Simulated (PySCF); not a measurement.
## Fine-structure interval along the 5-electron series

Calculated with PySCF 2.14 and a two-component X2C-1e Hamiltonian (Gaussian nucleus, no Breit or QED terms), each ion in its own even-tempered basis scaled to its charge; GMP2 freezes nothing and drops the highest virtual spinors. Values in cm⁻¹.

| ion | configuration | GHF (screened spin-orbit) | GMP2 (screened spin-orbit) | GHF (bare spin-orbit) |
| --- | --- | --- | --- | --- |
| Fm⁹⁵⁺ | [He] 2s2 2p1 | 50340000 | 50311000 | 51672000 |
| No⁹⁷⁺ | [He] 2s2 2p1 | 55764000 | 55734000 | 57235000 |

Q: Fill in the row of Md⁹⁶⁺.

A: configuration: [He] 2s2 2p1; GHF (screened spin-orbit): 52987000; GMP2 (screened spin-orbit): 52957000; GHF (bare spin-orbit): 54387000.
